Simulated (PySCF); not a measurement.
Isomers of C6H6O3, mass 126.032 u with the commonest isotopes. Method used: PySCF 2.14.0, PBE0-D3(BJ)/def2-SVP geometry optimisation, gas phase. One conformer each, none proved a minimum here; rigid rotors.

Question: Order these by radius of gyration √(Σ m r²/M), largest first.
A. `[CH3:1][O:2][c:3]1[cH:4][cH:5][o:6][c:7](=[O:8])[cH:9]1` with C1–O2–C3–C4 180°
B. `[CH3:1][O:2][C:3](=[O:4])[c:5]1[cH:6][cH:7][o:8][cH:9]1` with C1–O2–C3–O4 0°, O2–C3–C5–C6 0°
C. `[CH3:1][O:2][C:3](=[O:4])[c:5]1[cH:6][cH:7][cH:8][o:9]1` with C1–O2–C3–O4 -1°, O2–C3–C5–C6 -179°

Answer: B (2.172 Å), C (2.127 Å), A (2.086 Å).

Question: Order these by rotational constant B, largest first.
A. `[CH3:1][O:2][C:3](=[O:4])[c:5]1[cH:6][cH:7][cH:8][o:9]1` with C1–O2–C3–O4 -1°, O2–C3–C5–C6 -179°
B. `[CH3:1][O:2][C:3](=[O:4])[c:5]1[cH:6][cH:7][o:8][cH:9]1` with C1–O2–C3–O4 0°, O2–C3–C5–C6 0°
C. `[CH3:1][O:2][c:3]1[cH:4][cH:5][o:6][c:7](=[O:8])[cH:9]1` with C1–O2–C3–C4 180°

Answer: C (1301 MHz), A (1095 MHz), B (1034 MHz).

Question: Order these by rotational constant C, largest first.
A. `[CH3:1][O:2][c:3]1[cH:4][cH:5][o:6][c:7](=[O:8])[cH:9]1` with C1–O2–C3–C4 180°
B. `[CH3:1][O:2][C:3](=[O:4])[c:5]1[cH:6][cH:7][cH:8][o:9]1` with C1–O2–C3–O4 -1°, O2–C3–C5–C6 -179°
C. `[CH3:1][O:2][C:3](=[O:4])[c:5]1[cH:6][cH:7][o:8][cH:9]1` with C1–O2–C3–O4 0°, O2–C3–C5–C6 0° (methyl furan-3-carboxylate)

Answer: A (924.0 MHz), B (889.0 MHz), C (852.2 MHz).

```csv
SMILES,point group,Ia (u·Å²),Ib (u·Å²),Ic (u·Å²),κ,μa (D),μb (D),μc (D)
COc1ccoc(=O)c1,Cs,161.71,388.52,546.98,-0.66,4.30,1.93,0.01
COC(=O)c1ccoc1,Cs,107.51,488.76,593.06,-0.91,0.15,1.96,0.01
COC(=O)c1ccco1,–,110.18,461.50,568.45,-0.89,1.06,1.37,0.04
COc1ccc(=O)oc1,Cs,103.14,479.65,579.53,-0.91,5.01,0.57,0.00
```

Time and hardware: 4 timed runs behind this (PBE0-D3(BJ)/def2-SVP geometry optimisation; inputs of 15 atoms) needed 49 s to 4 min of wall time each, on one thread of Arm Neoverse V2 or Intel Xeon at 2.5 GHz (where recorded). Some hosts were shared, so the times are rough.
